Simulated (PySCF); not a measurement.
Ionisation energy of Fr by level of theory

Fr [Rn] 7s1 [7s1/2^1, M_J = 1/2] → Fr⁺ [Rn], as a difference of total energies. All numbers are calculated (PySCF 2.14, the two-component X2C-1e Hamiltonian, in dyall-v2z (27s24p15d8f, 230 functions)). Correlated levels: [Xe] 4f14 5d10 frozen; the 234 highest virtual spinors dropped. "Screened" scales the spin-orbit matrix elements by Boettger's factors to mimic the two-electron term; Breit and QED terms are absent.

```json
{"method": "GHF (spin-free)", "ionisation energy (eV)": "3.587"}
{"method": "GMP2 (spin-free)", "ionisation energy (eV)": "3.927"}
{"method": "GHF (screened spin-orbit)", "ionisation energy (eV)": "3.597"}
{"method": "GMP2 (screened spin-orbit)", "ionisation energy (eV)": "3.934"}
```

Question: How much does correlation contribute at GMP2 (screened spin-orbit)?

Answer: 3.934 − (3.597) = 0.337 eV, measured against GHF (screened spin-orbit).

For comparison: 4.073 eV (measured; NIST Atomic Spectra Database, ionization energies).
